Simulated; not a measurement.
Start from `BC(F)Br` and change one atom or group to get `FC([SiH3])Br`.

PBE0-D4/def2-TZVP geometries, multiplicity 1.  `BC(F)Br` holds a close contact that its SMILES doesn't draw: Br···B 2.28 Å.

Scalar relativity is left out up to krypton. Spin–orbit coupling is left out; it splits and shifts lone-pair levels of the heavy atoms by tenths of an eV.

```csv
property,`BC(F)Br`
HOMO energy (PBE/def2-TZVPP) / eV,-7.35
size of the dipole moment (PBE/def2-TZVPP) / D,1.26
HOMO energy (ωB97M-V/def2-TZVPP) / eV,-10.95
HOMO energy (B3LYP/def2-TZVPP) / eV,-8.44
HOMO–LUMO gap (ωB97M-V/def2-TZVPP) / eV,11.58
LUMO energy (ωB97M-V/def2-TZVPP) / eV,0.63
```

**Question.** What does the change do to each property? (An estimate is asked.)

**Answer.** The program gave:
```tsv
property	`FC([SiH3])Br`	shift
HOMO energy (PBE/def2-TZVPP) / eV	-6.74	0.61
size of the dipole moment (PBE/def2-TZVPP) / D	1.57	0.31
HOMO energy (ωB97M-V/def2-TZVPP) / eV	-10.28	0.67
HOMO energy (B3LYP/def2-TZVPP) / eV	-7.81	0.63
HOMO–LUMO gap (ωB97M-V/def2-TZVPP) / eV	11.59	0.01
LUMO energy (ωB97M-V/def2-TZVPP) / eV	1.31	0.68
```

With PBE0 the HOMO rises by 0.65 eV and the LUMO rises by 0.77 eV, so the gap widens by about 0.12 eV. PBE moves the HOMO by 0.61 eV and ωB97M-V by 0.67 eV. Dipoles are sizes alone; their direction can turn.

B3LYP here is the variant with VWN-RPA as its local correlation; programs differ in this.

Positive LUMOs are unbound, so they and the gaps depend on the basis.

Wall-clock times of runs on species here (7 to 8 atoms): PBE0-D4/def2-TZVPP single point (2 runs), 2.6 to 3.5 s each on 2 to 4 threads; B97M-V/def2-TZVPP single point, 11 s on 2 threads; wB97M-V/def2-TZVPP single point (2 runs), 9 to 13 s each on 2 to 4 threads; PBE0-D4/def2-TZVP relaxation (2 runs), 22 to 39 s each on 2 to 4 threads; PBE0-D4/def2-TZVP vibrational analysis, 2 min on 2 threads. The processor was Arm Neoverse V1. The hosts were shared, and the program was a development build.
